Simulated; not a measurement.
Consider the substitution at a C–N bond: `NCB(N)O` + H–F → `NB(O)CF` + NH₃.

Computed with an electronic-structure code on PBE0-D4/def2-TZVP structures; ΔE is electronic, products minus reactants. CCSD(T)/CBS adds triple-zeta CCSD(T) − MP2 to the extrapolated MP2 energy (def2 sets, frozen cores). This one scheme is used for every species. DFT in def2-TZVPP. B3LYP here is the variant with VWN-RPA as its local correlation; programs differ in this. One conformer a species, not always the lowest.

| level | ΔE (kJ/mol) | difference from CCSD(T)/CBS |
| --- | --- | --- |
| r2SCAN-D4 | 13.3 | -9.9 |
| PBE0-D4 | 21.0 | -2.2 |
| ωB97X-V | 13.4 | -9.8 |
| B2PLYP | 13.0 | -10.2 |
| PBE | 15.2 | -8.0 |
| r2SCAN | 12.3 | -10.9 |
| B3LYP | 5.8 | -17.4 |
| MP2/def2-TZVPP | 29.3 | 6.1 |
| SCS-MP2/def2-TZVPP | 21.0 | -2.2 |
| CCSD/def2-TZVPP | 19.1 | -4.1 |
| CCSD(T)/def2-TZVPP | 21.7 | -1.5 |
| HF/def2-QZVPP | -1.5 | -24.7 |
| MP2/def2-QZVPP | 30.2 | 7.0 |
| SCS-MP2/def2-QZVPP | 22.1 | -1.1 |
| HF/CBS(def2) | -1.5 | -24.7 |
| CCSD/CBS(def2) | 20.7 | -2.5 |
| CCSD(T)/CBS | 23.2 | 0 |

Largest T1 diagnostic among the species: 0.011.

The D4 term adds +5.6 kJ/mol with B3LYP and +3.1 kJ/mol with PBE0; it sums over pairs of atoms, weighted by their polarisabilities, and B3LYP, whose exchange is more repulsive, gets the larger term. In def2-TZVPP, CCSD(T) changes the Hartree–Fock value by +23.0 kJ/mol (the triples alone add +2.5 kJ/mol) and MP2 changes it by +30.7 kJ/mol.

CCSD(T)/CBS has its own doubt, a few kJ/mol and more with outer-core shells, so smaller differences from it don't rank the levels.

Wall times of runs on species here (2 to 12 atoms): PBE0-D4/def2-TZVPP single point (4 runs), 0.15 to 2.5 s each; wB97X-V/def2-TZVPP single point (4 runs), 0.4 to 7 s each; PBE0-D4/def2-TZVP relaxation (4 runs), 0.76 to 34 s each; CCSD(T)/def2-TZVPP single point (4 runs), 0.25 s to 2.4 min each. They ran on 2 to 4 threads of various AMD EPYC and Arm Neoverse processors (where recorded). Some hosts were shared with other jobs. The program was a development build.
